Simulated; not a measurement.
Input (RPA@PBE/def2-TZVPP):

Input:
```yaml
crystal:
  periodic: [false, false, false]
  atoms:
    - {symbol: Pb, position_ang: [-0.00000000, -0.00000000, -0.37640212]}
    - {symbol: S, position_ang: [0.00000000, 0.00000000, 1.92906087]}
basis:
  gaussian:
    orbitals: def2-TZVPP
hamiltonian:
  xc: pbe
magnetization: {spin_polarized: false}
correlation: {method: rpa, electrons: outside_noble_gas}
```

End of the output:

```
integrals: 0.04 GiB planned
730 factors; integrals over basis functions are off by at most 9.8e-4 eV
mean field: 0.33 GiB planned
mean field evaluation 1: about -16076.5420 eV, gradient 3.8e1 eV
mean field evaluation 2: about -16076.5412 eV, gradient 3.8e1 eV
mean field evaluation 4: about -16081.3663 eV, gradient 9.9e0 eV
mean field evaluation 8: about -16081.5935 eV, gradient 7.4e-1 eV
mean field evaluation 16: about -16081.5957 eV, gradient 3.9e-5 eV
mean field evaluation 32: about -16071.3869 eV, gradient 1.5e1 eV
mean field -16081.59565669 eV, -590.9877398864 hartree, gradient 1.7e-6 eV, S^2 0.000000; 0 other end points of the search recorded, 0 dependent functions left out
14 core orbitals not correlated
reference -16037.88540878 eV, -589.3814179037 hartree; 5, 5 occupied and 73, 73 virtual orbitals, 730 factors
Total energy: -16049.12372550 eV, -589.7944184253 hartree
```
